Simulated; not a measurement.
Ho+, 66 electrons, occupied as [Xe] 4f11 7d1 (not the ground configuration). Calculated with a radial shooting solver on a logarithmic mesh with Libxc functionals: scalar-relativistic Kohn-Sham, SCAN, spin-polarised, spherical densities, finite nucleus; open shells are filled with parallel spins first (spin-orbit coupling, left out, can overturn this in heavy ions); meta-GGA in the generalised Kohn-Sham scheme; Fermi nuclear charge, rms radius 5.2022 fm.

Normalised radial functions P(r) = r R(r), r in bohr:

r           5s up  5s down
0.002112   0.0838   0.0826
0.002979   0.1058   0.1042
0.004235   0.1300   0.1280
0.005974   0.1516   0.1492
0.008427   0.1640   0.1615
0.01198    0.1551   0.1527
0.0169     0.1100   0.1083
0.02384    0.0173   0.0170
0.0339    -0.1182  -0.1164
0.04782   -0.2371  -0.2335
0.06746   -0.2392  -0.2356
0.09592   -0.0317  -0.0312
0.1353     0.2789   0.2747
0.1908     0.3494   0.3441
0.2714    -0.0752  -0.0739
0.3828    -0.5349  -0.5274
0.54      -0.2890  -0.2872
0.7678     0.5629   0.5520
1.083      1.0440   1.0324
1.528      0.8128   0.8225
2.172      0.3373   0.3467
3.064      0.0727   0.0759
4.322      0.0066   0.0069
6.146      0.0002   0.0002
8.669      0.0000   0.0000
12.23      0.0000   0.0000
17.39      0.0000   0.0000
24.53      0.0000   0.0000
34.6       0.0000   0.0000

5s up: eigenvalue -63.344 eV, 4 radial nodes at r = 0.0251, 0.0994, 0.259, 0.615 bohr, <r> = 1.27 bohr, 90 % of the charge inside 1.84 bohr. 5s down: eigenvalue -62.678 eV, 4 radial nodes at r = 0.0251, 0.0994, 0.259, 0.616 bohr, <r> = 1.28 bohr, 90 % of the charge inside 1.86 bohr.

The run behind this took 0.33 s (wall time) on one thread (processor not recorded).
